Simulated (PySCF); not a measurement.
Ga(py)Et3, C₁₁H₂₀GaN.
Bonds: Ga1–N2, Ga1–C13, Ga1–C20, Ga1–C27, N2–C3, N2–C7, C3–C4, C4–C5, C5–C6, C6–C7, C13–C14, C20–C21, C27–C28. Hydrogens: H8 on C3; H9 on C4; H10 on C5; H11 on C6; H12 on C7; H15, H16 on C13; H17, H18, H19 on C14; H22, H23 on C20; H24, H25, H26 on C21; H29, H30 on C27; H31, H32, H33 on C28.

Theory: TDDFT PBE0/def2-SVPD, vertical, gas phase, core orbitals frozen in the response in PySCF 2.14.0, density-fitted response routines. The structure is a single PBE0-D3(BJ)/def2-SVP conformer in the gas phase; no vibrational or solvent corrections. The PBE0/def2-SVPD calculation is non-relativistic and has no spin–orbit coupling, an omission that weighs most on gallium.

```
state  E (eV)  E (kJ/mol)  λ (nm)       f   main configurations (H = HOMO, L = LUMO)
   S1    3.38         326   366.7   0.015                     H-1→L (58%), H→L (41%)
   S2    3.39         327   365.3   0.025                     H→L (58%), H-1→L (42%)
   S3    3.91         377   317.5  0.0003                                H→L+1 (99%)
   S4    3.96         382   313.1  0.0002                              H-1→L+1 (99%)
   S5    4.94         477   251.0  0.0062                                H-2→L (95%)
   S6    5.49         530   225.8  0.0003                              H-2→L+1 (92%)
   S7    5.50         531   225.3  0.0072                                H→L+2 (87%)
   S8    5.55         535   223.5  0.0002                 H-1→L+2 (62%), H-3→L (23%)
   S9    5.57         538   222.5   0.057  H-3→L (56%), H-1→L+2 (26%), H-7→L+1 (11%)
  S10    5.96         575   208.0  0.0081                                H→L+3 (75%)
  S11    6.00         579   206.6  0.0060                  H-1→L+3 (73%), H→L+3 (8%)
  S12    6.08         586   204.1  0.0007                                H-4→L (90%)
  S13    6.22         600   199.4  0.0051                 H→L+4 (68%), H-1→L+4 (19%)
  S14    6.23         601   199.0  0.0003                   H-5→L (60%), H-6→L (33%)
  S15    6.25         603   198.3  0.0018    H-1→L+4 (52%), H→L+4 (14%), H-6→L (13%)
```

Triplets, Tamm–Dancoff:

```tsv
state	E (eV)	λ (nm)	main configurations (H = HOMO, L = LUMO)
T1	3.26	380.9	H→L (98%)
T2	3.37	368.1	H-1→L (100%)
T3	3.87	320.0	H→L+1 (98%)
T4	3.95	313.6	H-1→L+1 (100%)
```

The lowest singlet comes at 367 nm (326 kJ/mol) in the ultraviolet; it is weak; its leading configuration is HOMO-1→LUMO (58%). The most intense listed level is S9 at 5.57 eV (222 nm, f = 0.057), 2.19 eV above S1. Löwdin shares by element: HOMO carbon 49% or more, gallium 17% (atoms not listed hold the other 34%); LUMO carbon 49% or more, nitrogen 22% (atoms not listed hold the other 30%). Of the 15 states listed, 3 reach f = 0.01 and 5 stay under 0.0005. The oscillator strengths of these states sum to 0.134; summed over the whole spectrum of an exact calculation they would give the number of electrons, 124 (Thomas–Reiche–Kuhn). Weighted by f, the mean energy of these states is 4.96 eV. No computed singlet lies in the visible range (380 to 750 nm); the lowest, at 367 nm, stands 0.12 eV above its violet end (3.26 eV); a Tamm–Dancoff triplet lies at 381 nm, without intensity as long as spin–orbit coupling is left out. Singlets were solved by full linear response, triplets in the Tamm–Dancoff approximation.

Hardware: 2 threads, Intel Xeon 6975P-C (x86_64), no GPU, shared host. Cost: 2.6 min wall, 5.7 min CPU (grids of density and orbitals included), 3.6 GiB resident at most.
